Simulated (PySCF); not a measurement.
Input, command and output of a PySCF 2.14 run on [V(NCH)6]2+: CASSCF of the metal shell, NEVPT2 and spin-orbit coupling.

```
{"job": {"kind": "lf", "basis": {"metal": "x2c-TZVPall", "ligand": "x2c-SVPall"}, "nevpt": true, "solvent": "water"}, "charge": 2, "metal": "V", "open_shell": "d3"}
V      0.000000     0.000000     0.000000
N      0.000000     0.000000     2.097154
C      0.000000     0.000000     3.246596
H      0.000000     0.000000     4.333512
N     -0.000000    -0.000000    -2.097154
C     -0.000000    -0.000000    -3.246596
H     -0.000000    -0.000000    -4.333512
N      2.097154     0.000000    -0.000000
C      3.246596     0.000000    -0.000000
H      4.333512    -0.000000    -0.000000
N     -2.097154    -0.000000     0.000000
C     -3.246596    -0.000000     0.000000
H     -4.333512     0.000000     0.000000
N      0.000000     2.097154    -0.000000
C      0.000000     3.246596    -0.000000
H      0.000000     4.333512    -0.000000
N     -0.000000    -2.097154     0.000000
C     -0.000000    -3.246596     0.000000
H     -0.000000    -4.333512     0.000000
```

```bash
OMP_NUM_THREADS=1 python lf_run.py task.json out
```

```
basis functions 246, electrons 105, active (3e, 5o)
stage 1: DIIS on the effective Fock matrix, level shift 0.30
cycle   1  E = -1503.3561764827  dE = -1.503e+03  max|g| = 1.078e+00
cycle   2  E = -1504.0387705435  dE = -6.826e-01  max|g| = 9.033e-01
cycle   3  E = -1504.1112476550  dE = -7.248e-02  max|g| = 1.127e+00
cycle   4  E = -1504.9236352725  dE = -8.124e-01  max|g| = 2.855e-01
cycle   5  E = -1505.0236375189  dE = -1.000e-01  max|g| = 5.245e-02
cycle   6  E = -1505.0385324382  dE = -1.489e-02  max|g| = 4.585e-02
cycle   7  E = -1505.0468819540  dE = -8.350e-03  max|g| = 1.636e-02
cycle   8  E = -1505.0481322781  dE = -1.250e-03  max|g| = 7.571e-03
cycle   9  E = -1505.0483427571  dE = -2.105e-04  max|g| = 5.474e-03
cycle  10  E = -1505.0484014097  dE = -5.865e-05  max|g| = 2.001e-03
cycle  11  E = -1505.0484101613  dE = -8.752e-06  max|g| = 1.013e-03
cycle  12  E = -1505.0484121991  dE = -2.038e-06  max|g| = 6.307e-04
cycle  13  E = -1505.0484127462  dE = -5.471e-07  max|g| = 2.979e-04
cycle  14  E = -1505.0484128683  dE = -1.221e-07  max|g| = 1.714e-04
cycle  15  E = -1505.0484129044  dE = -3.611e-08  max|g| = 9.528e-05
cycle  16  E = -1505.0484129135  dE = -9.023e-09  max|g| = 5.044e-05
cycle  17  E = -1505.0484129162  dE = -2.700e-09  max|g| = 3.328e-05
cycle  18  E = -1505.0484129169  dE = -7.690e-10  max|g| = 1.858e-05
cycle  19  E = -1505.0484129172  dE = -2.501e-10  max|g| = 8.607e-06
converged average energy = -1505.0484129172

 mult deg   label        CASSCF/cm-1   NEVPT2/cm-1
   4   1   4A2g                0.0           0.0
   2   2   2Eg             14674.9       13207.8
   2   3   2T1g            15497.2       13996.2
   2   3   2T2g            21957.9       20101.9
   4   3   4T2g            16072.4       20439.3
   4   3   4T1g            24326.1       28071.0
   2   1   2A1g            28293.0       30956.9
   2   3   2T1g            31678.2       33996.0
   2   3   2T2g            31731.1       34347.6
   2   2   2Eg             33206.8       34877.5
   2   3   2T1g            38168.9       39948.9
   4   3   4T1g            37731.0       42954.1
   2   3   2T2g            44047.7       43384.6
   2   1   2A2g            45749.8       44973.0
   2   2   2Eg             54206.6       53247.3
   2   3   2T1g            49025.8       54228.7
   2   3   2T2g            52184.9       55994.3
   2   3   2T1g            58563.3       60963.0
   2   3   2T2g            77153.3       75262.9
   2   2   2Eg             76663.7       78757.5

spin-orbit levels / cm-1
      0.00  x4  4A2g 1.00
  13201.46  x4  2Eg 1.00
  13975.24  x4  2T1g 1.00
  14031.38  x2  2T1g 1.00
  20046.15  x4  2T2g 0.93 4T2g 0.07
  20155.67  x2  2T2g 0.93 4T2g 0.07
  20397.21  x2  4T2g 0.93 2T2g 0.07
  20443.40  x4  4T2g 0.93 2T2g 0.07
  20481.77  x4  4T2g 1.00
  20482.14  x2  4T2g 1.00
  28035.09  x2  4T1g 1.00
  28035.15  x4  4T1g 1.00
  28107.12  x4  4T1g 1.00
  28137.97  x2  4T1g 1.00
  30969.44  x2  2A1g 1.00
  33913.68  x2  2T1g 1.00
  34039.87  x4  2T1g 1.00
  34325.00  x2  2T2g 1.00
  34355.07  x4  2T2g 0.98
  34890.39  x4  2Eg 0.98
```

The job took 42 s on one thread of Arm Neoverse V1 (shared host), with 246 basis functions and a peak of 0.9 GiB, launched as `OMP_NUM_THREADS=1 python lf_run.py task.json out`.

NEVPT2 lifts 4T2g from 16072 to 20439 cm⁻¹; on the d shell alone it tends to overshoot states that fill the eg-type orbitals.
